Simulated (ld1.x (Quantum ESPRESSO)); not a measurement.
Logarithmic derivatives: lead (Pb), TM

ld1.x (Quantum ESPRESSO) 7.5 input, shortened:

```
&input
   title='Pb', zed=82., rel=1, dft='PBE', iswitch=3,
   config='[Xe] 4f14 5d10 6s2 6p2'
 /
 &inputp
   pseudotype=2, tm=.true., lloc=2,
   nlcc=.true., new_core_ps=.true., rcore=0.70
 /
3
6S  1  0   2.00   0.00  1.65  1.65  0.0
5P  2  1   6.00   0.00  1.30  1.30  0.0
5D  3  2  10.00   0.00  1.60  1.60  0.0
 &test
   configts(1)='5p6 5d10 6s2 6p2'
 /
```

Occupied shells without a wave of their own: 6p. They enter only through the test configuration that unscreens the potential, and ld1.x also counts them in the model core charge.

The phase is arctan(r·u′/u) with u = r·R(r), unwrapped; energies in Ry, scanned from -8 to 5 Ry. A pole is an energy at which the radial function vanishes at the test radius. The pseudo phase is shifted by a multiple of π to meet the all-electron one at the reference energy, and phase errors are pseudo minus all-electron; the curves can meet again beyond the range given. Levels narrower than the energy grid can be missing from the lists of poles.

| channel | radius (bohr) | reference energy (Ry) | poles, all-electron | poles, pseudo | unbroken range about the reference energy with phases within 0.05 rad | phase error 1 Ry above the reference energy (rad) |
| --- | --- | --- | --- | --- | --- | --- |
| s | 1.80 | -0.88 | none | -5.97 | -5.4 to 4.9 | -0.006 |
| p | 1.80 | -6.31 | -5.90 | -5.90 | below 0.7 | +0.001 |
| d | 1.80 | -1.56 | -0.20 | -0.21 | below 4.8 | -0.001 |

Note: ghost state, extra bound levels that the all-electron valence spectrum of the same l lacks: s at -82.4 eV. A true bound ghost makes a file unfit for plane-wave use. ld1.x takes every shell without a wave as core, so the model core holds the 6p electrons as well and exchange and correlation see them twice. This cancels in the reference configuration, but the file is broken for other ones, and its errors say nothing about a proper core correction.

Phases in the s channel:

```csv
E (Ry),all-electron,pseudo
-8.00,1.363,4.457
-7.76,1.356,4.449
-7.52,1.350,4.439
-7.28,1.344,4.427
-7.04,1.337,4.411
-6.80,1.331,4.388
-6.56,1.323,4.344
-6.32,1.316,4.207
-6.08,1.308,2.022
-5.84,1.300,1.439
-5.60,1.291,1.361
-5.36,1.281,1.326
-5.12,1.271,1.302
-4.88,1.259,1.282
-4.64,1.247,1.264
-4.40,1.233,1.246
-4.16,1.218,1.228
-3.92,1.202,1.210
-3.68,1.183,1.189
-3.44,1.162,1.166
-3.20,1.138,1.141
-2.96,1.110,1.113
-2.72,1.078,1.080
-2.48,1.041,1.042
-2.24,0.996,0.996
-2.00,0.942,0.942
-1.76,0.877,0.877
-1.52,0.796,0.796
-1.28,0.696,0.695
-1.04,0.569,0.569
-0.80,0.410,0.410
-0.56,0.218,0.217
-0.32,-0.003,-0.005
-0.08,-0.235,-0.238
0.16,-0.454,-0.461
0.40,-0.645,-0.654
0.64,-0.801,-0.812
0.88,-0.926,-0.940
1.12,-1.026,-1.041
1.36,-1.106,-1.122
1.60,-1.171,-1.188
1.84,-1.224,-1.243
2.08,-1.268,-1.289
2.32,-1.306,-1.328
2.56,-1.338,-1.361
2.80,-1.365,-1.391
3.04,-1.390,-1.417
3.28,-1.411,-1.440
3.52,-1.430,-1.462
3.76,-1.448,-1.481
4.00,-1.463,-1.500
4.24,-1.477,-1.517
4.48,-1.490,-1.533
4.72,-1.502,-1.549
4.96,-1.513,-1.564
```

Cost: the calculation behind this took 1.4 s on one thread (processor not recorded).
